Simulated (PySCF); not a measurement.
Precursor series Zn OH-N(CH3)2. Isolated molecules, 0 K electronic values unless said otherwise. One relaxed conformer stands for each flexible species; it need not be the lowest.

The LUMO from two functionals at the same geometries (BP86-D3(BJ)/def2-SVP), both in PySCF: PBE-D3(BJ)/def2-TZVP and TPSSh-D3(BJ)/def2-TZVP. 

```csv
species,PBE-D3(BJ)/def2-TZVP (eV)
0 of 2 OH replaced by N(CH3)2 ([Zn(OH)2]),-2.05
1 of 2 OH replaced by N(CH3)2 ([Zn(OH)(N(CH3)2)]),-1.62
2 of 2 OH replaced by N(CH3)2,-1.11
```

What does TPSSh-D3(BJ)/def2-TZVP give for each?


- 0 of 2 OH replaced by N(CH3)2 ([Zn(OH)2]): -1.51
- 1 of 2 OH replaced by N(CH3)2 ([Zn(OH)(N(CH3)2)]): -1.10
- 2 of 2 OH replaced by N(CH3)2: -0.57
Over these rows, drawn at random from the members with no instability flagged (it was tested for open shells, ions and some series alone), PBE minus TPSSh-D3(BJ): mean -0.53 eV, from -0.54 eV to -0.52 eV.
